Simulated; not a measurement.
Reaction (formal exchange of groups at a B–C bond): `BC#CBO` + SiH₄ → `OB[SiH3]` + `BC#C`

Isolated molecules relaxed with PBE0-D4/def2-TZVP; ΔE leaves out vibrations. CCSD(T)/CBS adds triple-zeta CCSD(T) − MP2 to the extrapolated MP2 energy (def2 sets, frozen cores). This one scheme is used for every species. Functionals use def2-TZVPP. B3LYP here is the variant with VWN-RPA as its local correlation; programs differ in this. HSE06 is defined as in plane-wave codes. One conformer a species, not always the lowest.

```json
{"level": "LDA (SPW92)", "ΔE (kJ/mol)": "87.0", "difference from CCSD(T)/CBS": "6.3"}
{"level": "PBE-D4", "ΔE (kJ/mol)": "83.7", "difference from CCSD(T)/CBS": "3.0"}
{"level": "BLYP-D4", "ΔE (kJ/mol)": "89.8", "difference from CCSD(T)/CBS": "9.1"}
{"level": "r2SCAN-D4", "ΔE (kJ/mol)": "90.7", "difference from CCSD(T)/CBS": "10.0"}
{"level": "B97M-V", "ΔE (kJ/mol)": "92.2", "difference from CCSD(T)/CBS": "11.5"}
{"level": "PBE0-D4", "ΔE (kJ/mol)": "83.4", "difference from CCSD(T)/CBS": "2.7"}
{"level": "B3LYP-D4", "ΔE (kJ/mol)": "89.3", "difference from CCSD(T)/CBS": "8.6"}
{"level": "r2SCANh-D4", "ΔE (kJ/mol)": "89.8", "difference from CCSD(T)/CBS": "9.1"}
{"level": "r2SCAN0-D4", "ΔE (kJ/mol)": "88.7", "difference from CCSD(T)/CBS": "8.0"}
{"level": "HSE06-D4", "ΔE (kJ/mol)": "83.8", "difference from CCSD(T)/CBS": "3.1"}
{"level": "BHLYP-D4", "ΔE (kJ/mol)": "90.0", "difference from CCSD(T)/CBS": "9.3"}
{"level": "ωB97X-V", "ΔE (kJ/mol)": "81.1", "difference from CCSD(T)/CBS": "0.4"}
{"level": "ωB97M-V", "ΔE (kJ/mol)": "85.6", "difference from CCSD(T)/CBS": "4.9"}
{"level": "B2PLYP", "ΔE (kJ/mol)": "88.5", "difference from CCSD(T)/CBS": "7.8"}
{"level": "PBE-QIDH", "ΔE (kJ/mol)": "84.6", "difference from CCSD(T)/CBS": "3.9"}
{"level": "PBE", "ΔE (kJ/mol)": "83.8", "difference from CCSD(T)/CBS": "3.1"}
{"level": "revPBE", "ΔE (kJ/mol)": "82.9", "difference from CCSD(T)/CBS": "2.2"}
{"level": "BLYP", "ΔE (kJ/mol)": "90.1", "difference from CCSD(T)/CBS": "9.4"}
{"level": "r2SCAN", "ΔE (kJ/mol)": "90.6", "difference from CCSD(T)/CBS": "9.9"}
{"level": "PBE0", "ΔE (kJ/mol)": "83.5", "difference from CCSD(T)/CBS": "2.8"}
{"level": "B3LYP", "ΔE (kJ/mol)": "89.7", "difference from CCSD(T)/CBS": "9.0"}
{"level": "r2SCANh", "ΔE (kJ/mol)": "89.7", "difference from CCSD(T)/CBS": "9.0"}
{"level": "r2SCAN0", "ΔE (kJ/mol)": "88.6", "difference from CCSD(T)/CBS": "7.9"}
{"level": "HSE06", "ΔE (kJ/mol)": "83.9", "difference from CCSD(T)/CBS": "3.2"}
{"level": "BHLYP", "ΔE (kJ/mol)": "91.0", "difference from CCSD(T)/CBS": "10.3"}
{"level": "CAM-B3LYP", "ΔE (kJ/mol)": "88.0", "difference from CCSD(T)/CBS": "7.3"}
{"level": "LC-ωPBE", "ΔE (kJ/mol)": "77.5", "difference from CCSD(T)/CBS": "-3.2"}
{"level": "RPA@PBE/def2-TZVPP", "ΔE (kJ/mol)": "79.2", "difference from CCSD(T)/CBS": "-1.5"}
{"level": "HF/def2-SVP", "ΔE (kJ/mol)": "97.1", "difference from CCSD(T)/CBS": "16.4"}
{"level": "MP2/def2-SVP", "ΔE (kJ/mol)": "92.3", "difference from CCSD(T)/CBS": "11.6"}
{"level": "CCSD/def2-SVP", "ΔE (kJ/mol)": "87.4", "difference from CCSD(T)/CBS": "6.7"}
{"level": "HF/def2-TZVPP", "ΔE (kJ/mol)": "92.6", "difference from CCSD(T)/CBS": "11.9"}
{"level": "MP2/def2-TZVPP", "ΔE (kJ/mol)": "86.0", "difference from CCSD(T)/CBS": "5.3"}
{"level": "CCSD/def2-TZVPP", "ΔE (kJ/mol)": "81.5", "difference from CCSD(T)/CBS": "0.8"}
{"level": "CCSD(T)/def2-TZVPP", "ΔE (kJ/mol)": "81.8", "difference from CCSD(T)/CBS": "1.1"}
{"level": "HF/def2-QZVPP", "ΔE (kJ/mol)": "92.8", "difference from CCSD(T)/CBS": "12.1"}
{"level": "MP2/def2-QZVPP", "ΔE (kJ/mol)": "85.5", "difference from CCSD(T)/CBS": "4.8"}
{"level": "SCS-MP2/def2-QZVPP", "ΔE (kJ/mol)": "84.6", "difference from CCSD(T)/CBS": "3.9"}
{"level": "HF/CBS(def2)", "ΔE (kJ/mol)": "92.8", "difference from CCSD(T)/CBS": "12.1"}
{"level": "CCSD/CBS(def2)", "ΔE (kJ/mol)": "80.4", "difference from CCSD(T)/CBS": "-0.3"}
{"level": "CCSD(T)/CBS", "ΔE (kJ/mol)": "80.7", "difference from CCSD(T)/CBS": "0"}
```

Largest T1 diagnostic among the species: 0.016.

Leaving LDA and LC-ωPBE aside and taking each functional with its dispersion term where it has one, the values spread over 11.1 kJ/mol, from ωB97X-V to B97M-V. LDA lies +3.1 kJ/mol from PBE without D4. In def2-TZVPP, CCSD(T) changes the Hartree–Fock value by −10.8 kJ/mol (the triples alone add +0.3 kJ/mol) and MP2 changes it by −6.5 kJ/mol. At CCSD(T), def2-SVP lies +7.8 kJ/mol from the extrapolated value and def2-TZVPP +1.1 kJ/mol.

CCSD(T)/CBS has its own doubt, a few kJ/mol and more with outer-core shells, so smaller differences from it don't rank the levels.

Wall times of runs on species here (5 to 9 atoms): CCSD(T)/def2-SVP single point (4 runs), 0.15 to 4.8 s each; PBE-D4/def2-TZVPP single point (4 runs), 0.6 to 12 s each; B3LYP-D4/def2-TZVPP single point (4 runs), 0.65 to 4.4 s each; B97M-V/def2-TZVPP single point (4 runs), 2 to 9.5 s each; CCSD(T)/def2-QZVPP single point, 12 s; PBE0-D4/def2-TZVP vibrational analysis (3 runs), 9 s to 2.3 min each. They ran on 2 threads of Arm Neoverse V1 (where recorded). Some hosts were shared, so the times are rough. The program was a development build.
